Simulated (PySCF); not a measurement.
Heavy-atom effects in SMILES Brc1ccsc1, C4H3BrS

Structure with atom numbers: `[Br:1][c:2]1[cH:3][cH:4][s:5][cH:6]1`; H(Xn) means a hydrogen on atom n.

[PySCF 2.14 with density-fitted X2C routines: GIAO shieldings; PBE/pcSseg-1 (x2c-TZVPall-2c with s functions decontracted on Br), isolated molecule, Gaussian nuclear model, structure from PBE0-D3(BJ)/def2-SVP]

Isotropic shieldings, scalar-relativistic X2C:
```tsv
atoms	σ (ppm)
Br1	2060
C2	48.5
C3	46.7
C4	50.9
C6	53.9
H(C3)	24.25
H(C4)	24.20
H(C6)	24.42
```

(1) Give the shieldings of the two-component calculation and the changes.

(2) How much does spin–orbit coupling lower the total energy, and what happens to the HOMO–LUMO gap?

Results:

(1) 
```tsv
atoms	place against the nearest atom past Zn	spin change	σ, full (ppm)
Br1	itself	+316	2376
C2	bonded	+16.3	64.8
C3	2 bonds away	-0.9	45.9
C4	3 bonds away	+0.8	51.7
C6	2 bonds away	+1.4	55.3
H(C3)	3 bonds away	-0.11	24.14
H(C4)	4 bonds away	+0.02	24.22
H(C6)	3 bonds away	-0.15	24.27
```

Spin change: spin–orbit X2C less spin-free X2C; at a heavy nucleus it also holds the spin-dependent field terms, which shield all compounds of the element alike (a few ppm at F already). Among H and C the largest spin change is at C2 (bonded): shielded by 16.3 ppm, so its chemical shift falls against a spin-free estimate.

(2) With screened-nuclear spin–orbit coupling the energy falls by 2.1 eV, nearly all of it in the cores of the heavy atoms; the gap stays at 4.23 eV.

Timing: of two timed runs behind this (inputs of 9 atoms), the shorter took 17 s of wall time and the longer 50 s, on one thread of Arm Neoverse V1. The hosts were shared with other jobs.
